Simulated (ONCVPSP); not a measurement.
## Plane-wave convergence, ONCV potential for U

uranium (U), optimised norm-conserving Vanderbilt (ONCV), made with ONCVPSP 4.0.1 (PBE, scalar-relativistic). Core [Xe] 4f14 5d10, reference 5f3 6s2 6p6 6d1 7s0.5 (charge +1.5). Waves: 6s+7s: rc 2.70 bohr, ncon 3, nbas 7, qcut 3.7 1/bohr, 2 projectors; 6p: rc 2.05 bohr, ncon 4, nbas 7, qcut 3.7 1/bohr, 2 projectors, debl 2.2 Ha; 6d: rc 3.60 bohr, ncon 4, nbas 8, qcut 4.1 1/bohr, 3 projectors, debl 3 Ha; 5f: rc 1.85 bohr, ncon 3, nbas 7, qcut 9.6 1/bohr, 3 projectors, debl 3 Ha. Local part: polynomial inside 1.35 bohr (lpopt 5, dvloc0 0 Ha). Core correction: Teter function, fcfact 2.5, rcfact 1.05.

Task: For each optimised wave give the share of its norm inside rc, the residual kinetic energy above qcut (Ha) and the cutoffs (Ha) for errors of 10, 1, 0.1 and 0.01 mHa per electron.

Result:

```csv
wave,norm inside rc,residual KE,10 mHa,1 mHa,0.1 mHa,0.01 mHa
6s,0.986,1.0e-05,2.4,3.2,4.2,7.7
7s,0.190,9.7e-05,2.2,3.8,7.2,24.6
6p,0.694,8.0e-03,6.0,28.5,35.3,47.8
p projector 2,0.074,8.3e-03,6.1,16.5,34.7,41.4
6d,0.787,1.3e-07,3.5,4.9,6.1,6.9
d projector 2,0.162,1.0e-04,5.2,6.1,8.9,15.5
d projector 3,0.128,6.1e-03,8.5,12.5,28.2,32.9
5f,0.772,4.2e-07,28.7,34.1,38.3,41.7
f projector 2,0.145,3.3e-06,30.3,36.3,40.8,44.2
f projector 3,0.126,3.6e-05,34.3,40.0,44.2,58.0
```

The occupied waves need 34 Ha and 38 Ha for 1 and 0.1 mHa. Note: ghosts flagged at negative energy: s at -82.8 eV; GHOST(+) flagged for p at 52.8 eV, d at 192.7 eV. A true bound ghost makes a file unfit for plane-wave use.

The ONCVPSP run behind this took 5.8 s of wall time on one thread (processor not recorded).
